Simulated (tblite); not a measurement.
Parent: `[CH3:1][N:2]([CH3:3])[SiH2:4][SH:5]` with C1–N2–Si4–S5 -172°, N2–Si4–S5–H 166°, C2H9NSSi.

Structures optimised with GFN2-xTB, isolated species. One conformer each, not checked by frequencies here.

| coordinate of the parent | value |
| --- | --- |
| C1–N2 | 1.440 Å |
| N2–C3 | 1.443 Å |
| N2–Si4 | 1.706 Å |
| Si4–S5 | 2.149 Å |
| C1–N2–C3 | 112.6° |
| C1–N2–Si4 | 119.6° |
| C3–N2–Si4 | 124.8° |
| N2–Si4–S5 | 105.8° |

Task: How does the shared frame change in `[CH2:1]=[CH:2][CH2:3][CH2:4][N:5]([CH3:6])[SiH2:7][SH:8]` with C1–C2–C3–C4 75°, C2–C3–C4–N5 67°, C3–C4–N5–C6 -81°, C4–N5–Si7–S8 39°, N5–Si7–S8–H 60°, C5H13NSSi? Atoms pair as C1 = C6, N2 = N5, C3 = C4, Si4 = Si7, S5 = S8 (parent first).

Result: 
| parent | relative | value in the relative | change |
| --- | --- | --- | --- |
| C1–N2 | C6–N5 | 1.443 Å | +0.003 |
| N2–C3 | N5–C4 | 1.445 Å | +0.002 |
| N2–Si4 | N5–Si7 | 1.714 Å | +0.008 |
| Si4–S5 | Si7–S8 | 2.150 Å | +0.001 |
| C1–N2–C3 | C6–N5–C4 | 114.7° | +2.1 |
| C1–N2–Si4 | C6–N5–Si7 | 119.0° | -0.6 |
| C3–N2–Si4 | C4–N5–Si7 | 122.5° | -2.3 |
| N2–Si4–S5 | N5–Si7–S8 | 108.4° | +2.6 |

Of the parent's bonds, N2–Si4 changes most (+0.008 Å). Bonds of the relative outside the shared frame: C1=C2 1.321, C2–C3 1.498, C3–C4 1.542 Å. Point group C1 → C1.

Task: How does the shared frame change in `[CH2:1]=[C:2]([CH3:3])[CH2:4][N:5]([CH3:6])[SiH2:7][SH:8]` with C1–C2–C4–N5 117°, C2–C4–N5–C6 -66°, C4–N5–Si7–S8 28°, N5–Si7–S8–H 64°, C5H13NSSi? Atoms pair as C1 = C6, N2 = N5, C3 = C4, Si4 = Si7, S5 = S8 (parent first).

Result: 
```csv
parent,relative,value in the relative,change
C1–N2,C6–N5,1.442 Å,+0.002
N2–C3,N5–C4,1.451 Å,+0.008
N2–Si4,N5–Si7,1.710 Å,+0.004
Si4–S5,Si7–S8,2.150 Å,+0.001
C1–N2–C3,C6–N5–C4,112.9°,+0.3
C1–N2–Si4,C6–N5–Si7,119.3°,-0.3
C3–N2–Si4,C4–N5–Si7,125.0°,+0.2
N2–Si4–S5,N5–Si7–S8,108.5°,+2.7
```

Of the parent's bonds, N2–C3 changes most (+0.008 Å). Bonds of the relative outside the shared frame: C1=C2 1.323, C2–C3 1.497, C2–C4 1.509 Å. Point group C1 → C1.

Task: How does the shared frame change in `[H]/[N:5]=[CH:4]\[CH2:3][N:2]([CH3:1])[SiH2:6][SH:7]` with C1–N2–C3–C4 -70°, N2–C3–C4–N5 143°, C1–N2–Si6–S7 172°, N2–Si6–S7–H -65°, C3H10N2SSi? Atoms pair as C1 = C1, N2 = N2, C3 = C3, Si4 = Si6, S5 = S7 (parent first).

Result: 
| parent | relative | value in the relative | change |
| --- | --- | --- | --- |
| C1–N2 | C1–N2 | 1.443 Å | +0.003 |
| N2–C3 | N2–C3 | 1.446 Å | +0.003 |
| N2–Si4 | N2–Si6 | 1.713 Å | +0.007 |
| Si4–S5 | Si6–S7 | 2.149 Å | 0.000 |
| C1–N2–C3 | C1–N2–C3 | 112.6° | 0.0 |
| C1–N2–Si4 | C1–N2–Si6 | 119.9° | +0.3 |
| C3–N2–Si4 | C3–N2–Si6 | 125.0° | +0.2 |
| N2–Si4–S5 | N2–Si6–S7 | 107.8° | +2.0 |

Of the parent's bonds, N2–Si4 changes most (+0.007 Å). Bonds of the relative outside the shared frame: C3–C4 1.506, C4=N5 1.252 Å. Point group C1 → C1.

Task: How does the shared frame change in `[CH3:1][CH:2]([CH3:3])[CH2:4][N:5]([CH3:6])[SiH2:7][SH:8]` with C1–C2–C4–N5 -175°, C2–C4–N5–C6 -100°, C4–N5–Si7–S8 27°, N5–Si7–S8–H 170°, C5H15NSSi? Atoms pair as C1 = C6, N2 = N5, C3 = C4, Si4 = Si7, S5 = S8 (parent first).

Result: 
```
   parent   relative  value in the relative  change
    C1–N2      C6–N5                1.441 Å  +0.001
    N2–C3      N5–C4                1.450 Å  +0.007
   N2–Si4     N5–Si7                1.704 Å  -0.002
   Si4–S5     Si7–S8                2.151 Å  +0.002
 C1–N2–C3   C6–N5–C4                 115.9°    +3.3
C1–N2–Si4  C6–N5–Si7                 119.7°    +0.1
C3–N2–Si4  C4–N5–Si7                 122.8°    -2.0
N2–Si4–S5  N5–Si7–S8                 105.6°    -0.2
```

Of the parent's bonds, N2–C3 changes most (+0.007 Å). Bonds of the relative outside the shared frame: C1–C2 1.527, C2–C3 1.525, C2–C4 1.536 Å. Point group C1 → C1.

These are computed values.

Time and hardware: 5 timed runs behind this (GFN2-xTB geometry optimisation; inputs of 14 to 23 atoms) took 1.3 to 6.3 s of wall time each (median 4.3 s), on one thread of Intel Xeon at 2.5 GHz. The hosts were shared with other jobs.
